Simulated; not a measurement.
Ra, configuration [Rn] 7s1 7p1 (not the ground configuration).

Method: Dirac Kohn-Sham, PBE, spin-unpolarised, spherical densities, finite nucleus; open shells are shared between the two j in proportion to 2j + 1; Fermi nuclear charge, rms radius 5.7211 fm; computed with a radial shooting solver on a logarithmic mesh with Libxc functionals.

Energy parts (eV):
total: -681336.04
kinetic: 815244.07
electron-nucleus: -1741609.28
Hartree: 257042.44
exchange-correlation: -12013.27

Orbitals (lengths in bohr, moments of r in powers of bohr):
[
 {"orbital": "1s1/2", "occ.": "2", "eigenvalue (eV)": "-103901.4", "<1/r>": "113.4", "<r>": "0.01457", "<r^2>": "0.0002965", "<r^4>": "2.478e-07"},
 {"orbital": "2s1/2", "occ.": "2", "eigenvalue (eV)": "-19077.76", "<1/r>": "28.42", "<r>": "0.06046", "<r^2>": "0.004399", "<r^4>": "0.00003437"},
 {"orbital": "2p1/2", "occ.": "2", "eigenvalue (eV)": "-18382.90", "<1/r>": "28.39", "<r>": "0.04921", "<r^2>": "0.003056", "<r^4>": "0.00001988"},
 {"orbital": "2p3/2", "occ.": "4", "eigenvalue (eV)": "-15307.95", "<1/r>": "21.65", "<r>": "0.05890", "<r^2>": "0.004227", "<r^4>": "0.00003509"},
 {"orbital": "3s1/2", "occ.": "2", "eigenvalue (eV)": "-4732.419", "<1/r>": "10.38", "<r>": "0.1572", "<r^2>": "0.02844", "<r^4>": "0.001227"},
 {"orbital": "3p1/2", "occ.": "2", "eigenvalue (eV)": "-4413.861", "<1/r>": "10.30", "<r>": "0.1480", "<r^2>": "0.02565", "<r^4>": "0.001048"},
 {"orbital": "3p3/2", "occ.": "4", "eigenvalue (eV)": "-3713.941", "<1/r>": "8.523", "<r>": "0.1655", "<r^2>": "0.03185", "<r^4>": "0.001588"},
 {"orbital": "3d3/2", "occ.": "4", "eigenvalue (eV)": "-3196.055", "<1/r>": "8.426", "<r>": "0.1431", "<r^2>": "0.02405", "<r^4>": "0.001019"},
 {"orbital": "3d5/2", "occ.": "6", "eigenvalue (eV)": "-3050.889", "<1/r>": "8.052", "<r>": "0.1484", "<r^2>": "0.02571", "<r^4>": "0.001150"},
 {"orbital": "4s1/2", "occ.": "2", "eigenvalue (eV)": "-1161.682", "<1/r>": "4.438", "<r>": "0.3438", "<r^2>": "0.1335", "<r^4>": "0.02563"},
 {"orbital": "4p1/2", "occ.": "2", "eigenvalue (eV)": "-1019.597", "<1/r>": "4.331", "<r>": "0.3430", "<r^2>": "0.1340", "<r^4>": "0.02641"},
 {"orbital": "4p3/2", "occ.": "4", "eigenvalue (eV)": "-841.4262", "<1/r>": "3.719", "<r>": "0.3786", "<r^2>": "0.1628", "<r^4>": "0.03882"},
 {"orbital": "4d3/2", "occ.": "4", "eigenvalue (eV)": "-611.3797", "<1/r>": "3.533", "<r>": "0.3779", "<r^2>": "0.1647", "<r^4>": "0.04217"},
 {"orbital": "4d5/2", "occ.": "6", "eigenvalue (eV)": "-578.2770", "<1/r>": "3.402", "<r>": "0.3888", "<r^2>": "0.1741", "<r^4>": "0.04705"},
 {"orbital": "4f5/2", "occ.": "6", "eigenvalue (eV)": "-277.1868", "<1/r>": "3.112", "<r>": "0.3850", "<r^2>": "0.1749", "<r^4>": "0.05618"},
 {"orbital": "4f7/2", "occ.": "8", "eigenvalue (eV)": "-268.9567", "<1/r>": "3.062", "<r>": "0.3907", "<r^2>": "0.1799", "<r^4>": "0.05937"},
 {"orbital": "5s1/2", "occ.": "2", "eigenvalue (eV)": "-242.3917", "<1/r>": "1.926", "<r>": "0.7327", "<r^2>": "0.6003", "<r^4>": "0.5089"},
 {"orbital": "5p1/2", "occ.": "2", "eigenvalue (eV)": "-189.4879", "<1/r>": "1.813", "<r>": "0.7682", "<r^2>": "0.6631", "<r^4>": "0.6335"},
 {"orbital": "5p3/2", "occ.": "4", "eigenvalue (eV)": "-150.4246", "<1/r>": "1.589", "<r>": "0.8494", "<r^2>": "0.8105", "<r^4>": "0.9486"},
 {"orbital": "5d3/2", "occ.": "4", "eigenvalue (eV)": "-73.4629", "<1/r>": "1.352", "<r>": "0.9792", "<r^2>": "1.092", "<r^4>": "1.847"},
 {"orbital": "5d5/2", "occ.": "6", "eigenvalue (eV)": "-67.9157", "<1/r>": "1.304", "<r>": "1.010", "<r^2>": "1.163", "<r^4>": "2.099"},
 {"orbital": "6s1/2", "occ.": "2", "eigenvalue (eV)": "-36.0401", "<1/r>": "0.7843", "<r>": "1.678", "<r^2>": "3.148", "<r^4>": "14.38"},
 {"orbital": "6p1/2", "occ.": "2", "eigenvalue (eV)": "-22.0463", "<1/r>": "0.6811", "<r>": "1.911", "<r^2>": "4.115", "<r^4>": "25.55"},
 {"orbital": "6p3/2", "occ.": "4", "eigenvalue (eV)": "-16.3869", "<1/r>": "0.5923", "<r>": "2.163", "<r^2>": "5.282", "<r^4>": "42.66"},
 {"orbital": "7s1/2", "occ.": "1", "eigenvalue (eV)": "-3.9948", "<1/r>": "0.2691", "<r>": "4.657", "<r^2>": "24.47", "<r^4>": "914.6"},
 {"orbital": "7p1/2", "occ.": "0.333333", "eigenvalue (eV)": "-1.9101", "<1/r>": "0.2036", "<r>": "6.058", "<r^2>": "41.57", "<r^4>": "2708"},
 {"orbital": "7p3/2", "occ.": "0.666667", "eigenvalue (eV)": "-1.4991", "<1/r>": "0.1808", "<r>": "6.790", "<r^2>": "52.12", "<r^4>": "4229"}
]

The highest occupied level is 7p3/2 at -1.499 eV. The electron density at the nucleus is 4.434e+06 e/bohr^3. The density falls to 0.001 e/bohr^3 at r = 5.54 bohr. Summed over all electrons, <r^2> = 131.7 bohr^2, which gives a Langevin (diamagnetic) susceptibility term of -104 x 10^-6 cm^3/mol.

Time and hardware: the run behind this needed 0.18 s on one thread (processor not recorded).
